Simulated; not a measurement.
Species: Bk3+. Configuration: [Hg] 5f9 6p5 (not the ground configuration).

All-electron calculation, Dirac Kohn-Sham, SOGGA, spin-unpolarised, spherical densities, finite nucleus; open shells fill j = l - 1/2 first; Fermi nuclear charge, rms radius 5.82 fm (estimated from 0.836 A^(1/3) + 0.57 fm). Program: a radial shooting solver on a logarithmic mesh with Libxc functionals.

Energy parts (Ry):
total: -64377.2394
kinetic: 81162.4206
electron-nucleus: -168164.4633
Hartree: 23663.9155
exchange-correlation: -1039.1122

Orbitals (lengths in bohr, moments of r in powers of bohr):
orbital  occ.  eigenvalue (Ry)       <r^4>  small-component weight
1s1/2       2        -9678.575   1.475e-07                1.44e-01
2s1/2       2        -1846.470  0.00001944                3.43e-02
2p1/2       2        -1786.421  0.00001089                3.46e-02
2p3/2       4        -1419.396  0.00002260                2.86e-02
3s1/2       2        -475.2642   0.0006901                1.19e-02
3p1/2       2        -447.2884   0.0005777                1.19e-02
3p3/2       4        -361.5559   0.0009814                1.01e-02
3d3/2       4        -317.1015   0.0006122                9.99e-03
3d5/2       6        -300.2475   0.0007100                9.56e-03
4s1/2       2        -126.0671     0.01363                4.40e-03
4p1/2       2        -113.1394     0.01366                4.31e-03
4p3/2       4        -90.18922     0.02193                3.62e-03
4d3/2       4        -69.61042     0.02229                3.41e-03
4d5/2       6        -65.46979     0.02530                3.25e-03
4f5/2       6        -38.35311     0.02463                2.91e-03
4f7/2       8        -37.22662     0.02616                2.84e-03
5s1/2       2        -30.02217      0.2301                1.49e-03
5p1/2       2        -24.77927      0.2691                1.39e-03
5p3/2       4        -19.00289      0.4384                1.14e-03
5d3/2       4        -11.30160      0.7012                9.30e-04
5d5/2       6        -10.44336      0.8107                8.74e-04
6s1/2       2         -5.89911       5.510                3.61e-04
6p1/2       2         -4.34714       8.630                2.91e-04
6p3/2       3         -3.41483       15.68                2.15e-04
5f5/2       6         -2.22452       5.776                4.41e-04
5f7/2       3         -2.11378       6.600                4.19e-04

The highest occupied level is 5f7/2 at -28.759 eV. The density falls to 0.001 e/bohr^3 at r = 3.44 bohr.

Timing: the calculation behind this took 0.26 s on one thread of Arm Neoverse N1. The host was shared with other jobs, which can slow a run.
